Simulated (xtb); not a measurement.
C5H4N (SMILES [c]1ccccn1), doublet, geometry from GFN2-xTB, atoms displaced at random by about 0.06 Å a coordinate; GFN2-xTB in xtb 6.7.1.

This input is right and runs as meant.

Input for xtb:
```
$ xtb mol.xyz --gfn 2 --chrg 0 --uhf 1 --opt --json

# file mol.xyz
10

N     -0.01241399     0.03942511     1.35013429
C     -0.03444138     0.05371443    -1.33261052
C      0.05689035     1.09927162     0.80011010
C      0.06780541    -1.09101960     0.74634410
C      0.01340171    -1.20342691    -0.74371600
C      0.11905579     1.31288310    -0.67636356
H      0.01835138     0.08017567    -2.38830619
H     -0.06856527    -2.03831847     1.34353013
H     -0.04344129    -2.15971073    -1.18824342
H      0.17311116     2.16053072    -1.12159110
```

It converges to -15.55081 Eh.

Edit:
```diff
-$ xtb mol.xyz --gfn 2 --chrg 0 --uhf 1 --opt --json
+$ xtb mol.xyz --gfn 3 --chrg 0 --uhf 1 --opt --json
```

**Question.** What does the program do after this edit?

**Answer.** --gfn 3 names no method. The program accepts it and gives the same energy as the correct input, -15.55081 Eh, so here the slip does no harm.

Edit:
```diff
-$ xtb mol.xyz --gfn 2 --chrg 0 --uhf 1 --opt --json
+$ xtb mol.xyz --gfn 2 --chrg 0 --uhf 1 --opt --alpb dfm --json
```

**Question.** What happens when this is run?

**Answer.** The solvent name is misspelt. The program stops before any SCF cycle: `-1- solv_model_loadInternalParam: solvent: 'dfm' is not parametrized`.

Edit:
```diff
-$ xtb mol.xyz --gfn 2 --chrg 0 --uhf 1 --opt --json
+$ xtb mol.xyz --gfn 2 --chrg 0 --uhf 1 --opt --charge=0 --json
```

**Question.** What happens when this is run?

**Answer.** An option is misspelt. The program ignores the option; the run is otherwise unchanged.
